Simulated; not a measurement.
Results of a calculation; reference values are marked as such.
All-electron atom: Pa55+ in [Kr] (the NIST ground configuration).

Level of theory: scalar-relativistic Kohn-Sham, r2SCAN, spin-polarised, spherical densities, finite nucleus; meta-GGA in the generalised Kohn-Sham scheme; Fermi nuclear charge, rms radius 5.6995 fm (a radial shooting solver on a logarithmic mesh with Libxc functionals).

Energy parts (hartree):
| part | energy |
|---|---|
| total | -24856.9833 |
| kinetic | 29451.1695 |
| electron-nucleus | -58480.5895 |
| Hartree | 4512.3178 |
| exchange-correlation | -339.8811 |

Orbitals (lengths in bohr, moments of r in powers of bohr):
| orbital | occ. | eigenvalue (hartree) | <r^2> |
|---|---|---|---|
| 1s | 2 | -4265.558 | 0.0002702 |
| 2s | 2 | -886.4376 | 0.004030 |
| 2p | 6 | -758.1285 | 0.003580 |
| 3s | 2 | -302.6321 | 0.02512 |
| 3p | 6 | -266.4341 | 0.02654 |
| 3d | 10 | -235.5008 | 0.02184 |
| 4s | 2 | -143.4728 | 0.09892 |
| 4p | 6 | -130.0318 | 0.1083 |

The highest occupied level is 4p at -3538.3 eV. For comparison, the ionisation energy in NIST's Atomic Spectra Database is 3488 eV (theoretical). In exact Kohn-Sham theory the highest level is minus the ionisation energy, but local and semilocal functionals leave it too shallow, through self-interaction and a potential that decays too fast; potentials with the right tail come closer. Summed over all electrons, <r^2> = 1.305 bohr^2, which gives a Langevin (diamagnetic) susceptibility term of -1.03 x 10^-6 cm^3/mol.

Beside tabulated values, note that scalar-relativistic runs lack spin-orbit coupling.

The run behind this took 0.22 s of wall time on one thread (processor not recorded).
